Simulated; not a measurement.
Reaction (formal exchange of groups at the Si–B bond): `CB[SiH2]BC` + CH₄ → `CB[SiH2]C` + `BC`

Gas-phase electronic energies from the program, PBE0-D4/def2-TZVP geometries. CCSD(T)/CBS is the MP2 limit (def2-TZVPP, def2-QZVPP) plus CCSD(T) − MP2 in def2-TZVPP, frozen cores. This one scheme is used for every species. DFT in def2-TZVPP. Each species was taken in one conformer, which may not be the lowest.

`CB[SiH2]BC`:

Cartesian coordinates in Å:
```
C -1.829 0.388 -1.923
B -0.429 -0.133 -1.499
Si 0.809 0.884 -0.275
B 0.377 0.079 1.523
C 1.176 -1.098 2.142
H -1.669 0.774 -2.945
H -2.581 -0.399 -2.031
H -2.232 1.216 -1.338
H -0.066 -1.202 -1.911
H 0.523 2.349 -0.308
H 2.242 0.664 -0.637
H -0.551 0.531 2.137
H 1.825 -1.651 1.460
H 1.839 -0.610 2.877
H 0.565 -1.792 2.727
```

CH₄:

Z-matrix (Å, degrees):
```
C
H 1 1.090
H 1 1.090 2 109.5
H 1 1.090 2 109.5 3 -120.0
H 1 1.090 2 109.5 3 120.0
```

`CB[SiH2]C`:

Cartesian coordinates in Å:
```
C 1.199 1.543 -0.407
B 1.073 0.484 0.722
Si -0.315 -0.981 0.774
C -1.483 -1.018 -0.698
H 2.215 1.907 -0.576
H 0.723 1.297 -1.358
H 0.648 2.410 0.000
H 1.817 0.572 1.662
H -1.109 -0.853 2.035
H 0.406 -2.289 0.867
H -0.928 -1.149 -1.631
H -2.199 -1.839 -0.616
H -2.047 -0.085 -0.773
```

`BC`:

Z-matrix (Å, degrees):
```
C
B 1 1.548
H 1 1.091 2 115.2
H 1 1.105 2 103.3 3 -114.8
H 1 1.091 2 115.2 3 130.4
H 2 1.199 1 120.9 3 -157.0
H 2 1.199 1 120.9 3 26.7
```

Problem. Is it downhill or uphill in electronic energy at CCSD(T)/CBS, and by how much? (Best estimate.)

Solution. Computed: Nearly level: ΔE = +1.0 kJ/mol.

Problem. What do these levels give: ωB97X-V, ωB97M-V, B2PLYP, PBE0, SCS-MP2/def2-QZVPP, CCSD/CBS(def2)? (An estimate is asked.)

Solution. The program gave: ωB97X-V -1.1, ωB97M-V -3.2, B2PLYP -0.6, PBE0 7.3, SCS-MP2/def2-QZVPP -6.5, CCSD/CBS(def2) -2.0 kJ/mol.

Largest T1 diagnostic among the species: 0.013.

In def2-TZVPP, CCSD(T) changes the Hartree–Fock value by +15.8 kJ/mol (the triples alone add +3.0 kJ/mol) and MP2 changes it by +10.8 kJ/mol. From PBE to PBE0 (25 % exact exchange), in def2-TZVPP and without D4, ΔE moves by −7.2 kJ/mol.

Wall-clock times of runs on species here (5 to 15 atoms): PBE0-D4/def2-TZVPP single point (4 runs), 0.25 to 3.1 s each on 2 to 4 threads; CCSD(T)/def2-QZVPP single point (2 runs), 4.8 to 6.5 s each on 2 threads, plus one NVIDIA H100 GPU for one of the runs; PBE0-D4/def2-TZVP relaxation (4 runs), 0.85 to 58 s each on 2 to 4 threads; CCSD(T)/def2-TZVPP single point (4 runs), 0.55 s to 13 min each on 2 to 4 threads. The processor was Arm Neoverse V2 (where recorded). Some hosts and some GPUs were shared with other jobs. The program was a development build.
